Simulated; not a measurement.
Calculated with a radial shooting solver on a logarithmic mesh with Libxc functionals: scalar-relativistic Kohn-Sham, LDA (Slater exchange, VWN5 correlation), spin-polarised, spherical densities, finite nucleus; open shells are filled with parallel spins first (spin-orbit coupling, left out, can overturn this in heavy ions); Fermi nuclear charge, rms radius of each element as measured or else 0.836 A^(1/3) + 0.57 fm. Response by self-consistent Sternheimer equations with the Hartree and adiabatic LDA kernel, the relativistic mass of each level held fixed and spin-orbit coupling left out. For heavy and open-shell atoms this level of theory can miss by tens of per cent. Estimate the static dipole polarisabilities of Md+ ([Rn] 5f13 7s1) and Md6+ ([Rn] 5f9) and the C6 coefficients of the three pairs.

Answer. alpha = 43.30 and 3.593 bohr^3; C6 = 363.0 (Md+-Md+), 66.62 (Md+-Md6+), 20.86 (Md6+-Md6+) hartree bohr^6.

Of two timed runs behind this, the shorter took 2.4 s of wall time and the longer 2.7 s, on one thread (processor not recorded).
